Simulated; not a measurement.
Effect of the nuclear size on neutral thorium, [Rn] 6d2 7s2. Calculated with a radial shooting solver on a logarithmic mesh with Libxc functionals: Dirac Kohn-Sham, BLYP, spin-unpolarised, spherical densities, finite nucleus; open shells are shared between the two j in proportion to 2j + 1; Fermi nuclear charge, rms radius 5.7848 fm. The rms radius is varied about that value; shifts are against it.

rms radius (fm)  total energy shift (eV)  density at nucleus (e/bohr^3)  1s1/2 shift (meV)  2s1/2 shift (meV)  6s1/2 shift (meV)  6p1/2 shift (meV)  7s1/2 shift (meV)  6d5/2 shift (meV)  7p1/2 (empty) shift (meV)
4.7898                             -96.2                      5.776e+06             -37500              -6180              -17.0               1.42              -1.52               1.37                      0.499
5.5013                             -28.3                      5.362e+06             -11000              -1820              -5.00              0.416             -0.445              0.401                      0.146
5.7848                                 0                      5.219e+06              0.000              0.000              0.000              0.000              0.000              0.000                      0.000
6.0451                              26.5                      5.096e+06              10300               1700               4.69             -0.390              0.418             -0.377                     -0.137
6.9302                               121                      4.734e+06              47000               7750               21.3              -1.77               1.90              -1.71                     -0.624

Slopes of the eigenvalues against <r^2> in GHz/fm^2, as finite differences over the two radii next to the reference (eigenvalue slopes, not the field-shift constants of lines): 1s1/2 822000, 2s1/2 136000, 6s1/2 373, 6p1/2 -31.1, 7s1/2 33.2, 6d5/2 -30.0, 7p1/2 (empty) -10.9.

Timing: 5 timed runs behind this took 0.19 to 0.2 s of wall time each (median 0.19 s), on one thread (processor not recorded).
